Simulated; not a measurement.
Molecule: aminomethylgermylmethanamine, C2H10GeN2, charge 0, multiplicity 1. SMILES: [CH2](N)[GeH2][CH2]N

Atoms: N1, C2, Ge3, C4, N5, H6, H7, H8, H9, H10, H11, H12, H13, H14, H15. Bonds: N1-C2, N1-H6, N1-H7, C2-Ge3, C2-H8, C2-H9, Ge3-C4, Ge3-H10, Ge3-H11, C4-N5, C4-H12, C4-H13, N5-H14, N5-H15.

Optimised bond lengths (Å) and angles (degrees) at several levels: SVWN5/def2-TZVP with the program; PBE/def2-TZVP with the program; r2SCAN/def2-TZVP with the program; B3LYP-D3(BJ)/def2-TZVP with the program; wB97X-V/def2-TZVP with the program.

| coordinate | SVWN5/def2-TZVP | PBE/def2-TZVP | r2SCAN/def2-TZVP | B3LYP-D3(BJ)/def2-TZVP | wB97X-V/def2-TZVP |
|---|---|---|---|---|---|
| N1-C2 | 1.443 | 1.469 | 1.466 | 1.466 | 1.468 |
| N1-H6 | 1.022 | 1.023 | 1.015 | 1.014 | 1.014 |
| N1-H7 | 1.023 | 1.022 | 1.014 | 1.012 | 1.014 |
| C2-Ge3 | 1.953 | 1.988 | 1.971 | 1.981 | 1.966 |
| C2-H8 | 1.112 | 1.109 | 1.102 | 1.099 | 1.101 |
| C2-H9 | 1.103 | 1.101 | 1.093 | 1.091 | 1.094 |
| Ge3-C4 | 1.953 | 1.988 | 1.971 | 1.981 | 1.966 |
| Ge3-H10 | 1.542 | 1.552 | 1.538 | 1.542 | 1.538 |
| C2-N1-H6 | 113.0 | 110.7 | 110.8 | 111.4 | 111.2 |
| C2-N1-H7 | 112.6 | 110.9 | 110.9 | 111.6 | 111.4 |
